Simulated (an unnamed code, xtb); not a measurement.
One start relaxed at several levels (xtb for GFN2-xTB, else the unnamed code in def2-TZVP with def2 ECPs; the unnamed code runs restricted): ZrCl4 (intended: SMILES [Cl][Zr]([Cl])([Cl])[Cl]), every atom displaced at random, sigma 0.30 A.

```xyz
5

Zr     0.4041    -0.2852    -0.2442
Cl    -0.2864     0.5410    -2.0358
Cl     0.2015     1.8893     1.1963
Cl    -1.8803    -0.5692     0.8173
Cl     1.5612    -1.5760     0.2664
```
Charge 0, spin multiplicity 1.

Bonds are judged by distance (1.2 times the sum of covalent radii, 1.32 for bridging hydrogen, 1.5 where pieces are held stiffly; atoms across a flat four-ring of two O, N, S or halogen bridges, and doubly bridged s-block atoms, are not joined).

```json
[
 {"level": "GFN2-xTB", "first stationary point": "minimum", "lowering from it (kcal/mol)": "0.0", "final structure": "same bonds", "point group": "Td", "Cl–Zr bonds (Å)": "2.251", "lowest mode (cm⁻¹)": "73", "rough cost (core-s, shared machine)": "-"},
 {"level": "PBE", "first stationary point": "minimum", "lowering from it (kcal/mol)": "0.0", "final structure": "same bonds", "point group": "Td", "Cl–Zr bonds (Å)": "2.331", "lowest mode (cm⁻¹)": "95", "rough cost (core-s, shared machine)": "200"},
 {"level": "PBE0", "first stationary point": "minimum", "lowering from it (kcal/mol)": "0.0", "final structure": "same bonds", "point group": "Td", "Cl–Zr bonds (Å)": "2.317 to 2.318", "lowest mode (cm⁻¹)": "97", "rough cost (core-s, shared machine)": "400"}
]
```
